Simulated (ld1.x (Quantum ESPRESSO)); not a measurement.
**Pseudopotential generation for neptunium: ultrasoft, PBE, scalar-relativistic.**

Input for ld1.x (Quantum ESPRESSO) 7.5:

```
&input
   title='Np', zed=93., rel=1, dft='PBE', iswitch=3,
   config='[Rn] 5f4 6d1 7s1.5 7p0',
   nld=4, rlderiv=4.40, eminld=-6.0, emaxld=5.0, deld=0.02
 /
 &inputp
   pseudotype=3, tm=.true., lloc=-1, rcloc=1.85,
   nlcc=.false.,
   file_pseudopw='Np.UPF', file_wfcaegen='ae.wfc', file_wfcncgen='nc.wfc', file_beta='beta', file_chi='chi', file_wfcusgen='us.wfc'
 /
8
6S  1  0   2.00   0.00  2.00  2.10  0.0
7S  2  0   1.50   0.00  2.00  2.10  0.0
6P  2  1   6.00   0.00  2.60  2.90  0.0
7P  3  1   0.00   0.00  2.60  2.90  0.0
6D  3  2   1.00   0.00  3.45  4.05  0.0
6D  3  2   0.00   0.80  3.45  4.05  0.0
5F  4  3   4.00   0.00  0.85  1.00  0.0
5F  4  3   0.00  -0.20  0.85  1.00  0.0
 &test
   configts(1)='5f4 6s2 6p6 6d1 7s1.5 7p0'
 /
```

Command:

```bash
ld1.x < Np.in > Np.out
```

Resulting log (shortened: banner, matrices, multipoles, cross overlaps and the repeated all-electron block are left out):

```
[... start of the log left out ...]

      Wfc   5F  rcut= 0.854  Using Troullier-Martins method
      Wfc-us  5F rcutus= 0.992  Estimated cut-off energy=   154.09 Ry

      Wfc   5F  rcut= 0.854  Using Troullier-Martins method
      Wfc-us  5F rcutus= 0.992  Estimated cut-off energy=   154.66 Ry

       Warning: n=2, l=1 expected 0 nodes, found 1
       Setting wfc to zero for this iteration
       (This warning will only be printed once per wavefunction)

       Zero norm: self consistency problem; state:  3 (l=  1, j=0.0)

     ------------------- End of pseudopotential generation -------------------

     Computing logarithmic derivative in   4.42013
       Zero norm: self consistency problem; state:  3 (l=  1, j=0.0)

       Warning: n=3, l=2 expected 0 nodes, found 2
       Setting wfc to zero for this iteration
       (This warning will only be printed once per wavefunction)

       Zero norm: self consistency problem; state:  4 (l=  2, j=0.0)

       Warning: n=2, l=0 expected 1 nodes, found 0
       Setting wfc to zero for this iteration
       (This warning will only be printed once per wavefunction)

       Zero norm: self consistency problem; state:  5 (l=  0, j=0.0)

 %%%%%%%%%%%%%%%%%%%%%%%%%%%%%%%%%%%%%%%%%%%%%%%%%%%%%%%%%%%%%%%%%%%%%%%%%%%%%%
     Error in routine chargeps (1):
     negative rho
 %%%%%%%%%%%%%%%%%%%%%%%%%%%%%%%%%%%%%%%%%%%%%%%%%%%%%%%%%%%%%%%%%%%%%%%%%%%%%%

     stopping ...
```

The run stopped because the pseudo-density turned negative during the self-consistent test, most likely because a state had been found with a wrong node count and its wave set to zero before.

The run took about 0.82 s on one core of a shared server CPU.
